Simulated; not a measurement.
Values are calculated unless marked as measured or tabulated.
Be3+, 1 electrons, occupied as 1s1 (the NIST ground configuration). Level of theory: non-relativistic Kohn-Sham, RPBE, spin-unpolarised, spherical densities, point nucleus; without spin polarisation the odd electron is poorly described (a radial shooting solver on a logarithmic mesh with Libxc functionals).

Normalised radial functions P(r) = r R(r), r in bohr:

```
   r/bohr * 1s (the largest magnitude, 1.45, reaches the edge; | marks zero)
  0.01353 |       *
  0.01575 |        *
  0.01833 |         *
  0.02134 |           *
  0.02484 |             *
  0.02892 |              *
  0.03367 |                 *
   0.0392 |                   *
  0.04563 |                      *
  0.05312 |                         *
  0.06185 |                            *
    0.072 |                               *
  0.08382 |                                   *
  0.09758 |                                       *
   0.1136 |                                          *
   0.1322 |                                              *
    0.154 |                                                 *
   0.1792 |                                                   *
   0.2086 |                                                     *
   0.2429 |                                                      *
   0.2828 |                                                      *
   0.3292 |                                                    *
   0.3832 |                                                 *
   0.4461 |                                            *
   0.5194 |                                      *
   0.6046 |                                *
   0.7039 |                         *
   0.8195 |                   *
    0.954 |             *
    1.111 |        *
    1.293 |    *
    1.505 |  *
```

1s: eigenvalue -186.33 eV, 0 radial nodes, <r> = 0.383 bohr, 90 % of the charge inside 0.684 bohr.

Run time: the run behind this took 0.03 s on one thread of Arm Neoverse N1. The host was shared with other jobs, which can slow a run.
